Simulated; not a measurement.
Consider the isomerisation: `CO[SiH2]OC` → `OCOC[SiH3]`.

Computed with an electronic-structure code on PBE0-D4/def2-TZVP structures; ΔE is electronic, products minus reactants. CCSD(T)/CBS adds triple-zeta CCSD(T) − MP2 to the extrapolated MP2 energy (def2 sets, frozen cores). Functionals use def2-TZVPP. B3LYP here is the variant with VWN-RPA as its local correlation; programs differ in this. Each species was taken in one conformer, which may not be the lowest.

```csv
level,ΔE (kcal/mol),difference from CCSD(T)/CBS
PBE-D4,53.8,-6.7
r2SCAN-D4,58.8,-1.7
PBE0-D4,56.3,-4.2
B3LYP-D4,60.1,-0.4
ωB97X-V,58.4,-2.1
ωB97M-V,59.2,-1.3
B2PLYP,61.3,0.8
PBE,53.9,-6.6
r2SCAN,58.8,-1.7
PBE0,56.3,-4.2
B3LYP,60.2,-0.3
HF/def2-TZVPP,65.8,5.3
MP2/def2-TZVPP,62.0,1.5
SCS-MP2/def2-TZVPP,62.3,1.8
CCSD/def2-TZVPP,60.6,0.1
CCSD(T)/def2-TZVPP,59.5,-1.0
HF/def2-QZVPP,66.5,6.0
MP2/def2-QZVPP,62.8,2.3
SCS-MP2/def2-QZVPP,63.1,2.6
HF/CBS(def2),66.6,6.1
MP2/CBS(def2),62.9,2.4
CCSD/CBS(def2),61.6,1.1
CCSD(T)/CBS,60.5,0
```

Largest T1 diagnostic among the species: 0.012.

From PBE to PBE0 (25 % exact exchange), in def2-TZVPP and without D4, ΔE moves by +2.4 kcal/mol. In def2-TZVPP, CCSD(T) changes the Hartree–Fock value by −6.3 kcal/mol (the triples alone add −1.1 kcal/mol) and MP2 changes it by −3.8 kcal/mol.

CCSD(T)/CBS has its own doubt, a few kJ/mol and more with outer-core shells, so smaller differences from it don't rank the levels.

Wall-clock times of runs on species here (13 atoms): PBE-D4/def2-TZVPP single point (2 runs), 2.9 to 3.3 s each; B3LYP-D4/def2-TZVPP single point (2 runs), 5.5 to 6 s each; MP2/def2-QZVPP single point (2 runs), 27 to 45 s each; CCSD(T)/def2-TZVPP single point (2 runs), 2.5 to 5.3 min each. They ran on 4 threads of Arm Neoverse V1 or Intel Xeon Platinum 8259CL. The hosts were shared, so the times are rough. The program was a development build.
